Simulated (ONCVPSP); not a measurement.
## californium, ONCV: configuration errors across variants

* Element: californium
* Generator: ONCVPSP 4.0.1
* Type: optimised norm-conserving Vanderbilt (ONCV)
* Functional: PBE
* Relativity: scalar-relativistic
* Frozen core: [Xe] 4f14 5d10
* Valence charge: 20
* Reference configuration: 5f10 6s2 6p6 7s2
* Partial waves: 6s+7s: rc 2.40 bohr, ncon 4, nbas 7, qcut 4.9 1/bohr, 2 projectors; 6p: rc 2.40 bohr, ncon 3, nbas 7, qcut 5.2 1/bohr, 1 projector; d scattering state at 0.33 Ha: rc 2.55 bohr, ncon 5, nbas 9, qcut 3.7 1/bohr, 2 projectors, debl 0.8 Ha; 5f: rc 1.15 bohr, ncon 4, nbas 9, qcut 10.8 1/bohr, local
* Local potential: the f channel
* Core correction: Teter function, fcfact 4.25, rcfact 1.15

In the d channel the program set the typed energies aside and used 0.050, 0.850 Ha.

All-electron excitation energies from the reference (eV): (1) 5f10 6s2 6p6 7s1 6.594; (2) 5f10 6s2 6p6 7s0 18.922; (3) 5f9 6s2 6p6 7s0 44.416; (4) 5f10 6s2 6p6 7s1.5 2.624.

A true bound ghost makes a file unfit for plane-wave use even where its test errors are small: the radial tests pick states by their node count and pass the ghost by.

Errors AE − PS in meV (a dash: test not solved or not reliable):

| change | (1) | (2) | (3) | (4) | bound ghosts | GHOST(+) flags above zero |
| --- | --- | --- | --- | --- | --- | --- |
| base | -4.8 | -12 | +48 | -2.0 | s, p | d |
| core correction Teter function, fcfact 4.25, rcfact 0.98 | -4.8 | -12 | +49 | -2.0 | s, p | d |
| core correction Teter function, fcfact 4.25, rcfact 1.1 | -4.8 | -12 | +48 | -2.0 | s, p | d |
| core correction Teter function, fcfact 4.25, rcfact 1.22 | -4.8 | -13 | +47 | -2.0 | s, p | d |
| core correction Teter function, fcfact 4.25, rcfact 1.42 | -5.0 | -13 | +44 | -2.0 | s, p | d |
| core correction Teter function, fcfact 4.25, rcfact 1.58 | -5.3 | -16 | +32 | -2.0 | s, p | d |
| core correction Teter function, fcfact 4.25, rcfact 1.66 | -5.7 | -20 | +16 | -2.1 | s, p | d |
| core correction Teter function, fcfact 4.25, rcfact 1.8 | -7.6 | -36 | -41 | -2.4 | s, p | d |
| core correction Teter function, fcfact 4.25, rcfact 1.88 | -10 | -55 | -94 | -2.8 | s, p | d |
| core correction Teter function, fcfact 4.25, rcfact 2.08 | -23 | -146 | -288 | -5.0 | s, p | d |

(1) Give the same row for: core correction Teter function, fcfact 4.25, rcfact 1.32.

Results:

(1) -4.9, -13, +46, -2.0; bound ghosts: s, p; GHOST(+) flags above zero: d.

Cost: 11 timed runs behind this needed 6.2 to 6.9 s of wall time each (median 6.4 s), on one thread (processor not recorded).
